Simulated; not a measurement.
Gas-phase electronic energies from the program, PBE0-D4/def2-TZVP geometries. CCSD(T)/CBS is the MP2 limit (def2-TZVPP, def2-QZVPP) plus CCSD(T) − MP2 in def2-TZVPP, frozen cores. This one scheme is used for every species.

Reaction (silylene loss): `FC1=CB1[SiH3]` → `FC1=CB1` + `[SiH2]`

| species | CCSD(T)/CBS(def2) energy (Eh) |
| --- | --- |
| `FC1=CB1[SiH3]` | -492.09330 |
| `FC1=CB1` | -201.81378 |
| `[SiH2]` | -290.19011 |

Q: Work out ΔE.

A: ΔE = (-201.81378) + (-290.19011) − (-492.09330) = 0.08941 Eh = +56.1 kcal/mol.

Largest T1 diagnostic among the species: 0.014.

At CCSD(T), def2-SVP lies −2.1 kcal/mol from the extrapolated value and def2-TZVPP −1.1 kcal/mol. From BLYP to BHLYP (50 % exact exchange), in def2-TZVPP and without D4, ΔE moves by +4.6 kcal/mol. In def2-TZVPP, CCSD(T) changes the Hartree–Fock value by +4.3 kcal/mol (the triples alone add +1.3 kcal/mol) and MP2 changes it by +8.1 kcal/mol.

Wall times of runs on species here: PBE0-D4/def2-TZVP vibrational analysis (3 runs), 0.9 s to 2.9 min each. They ran on 2 threads of AMD EPYC 9R45 or Arm Neoverse V1 (where recorded). Some shared hosts; development build.
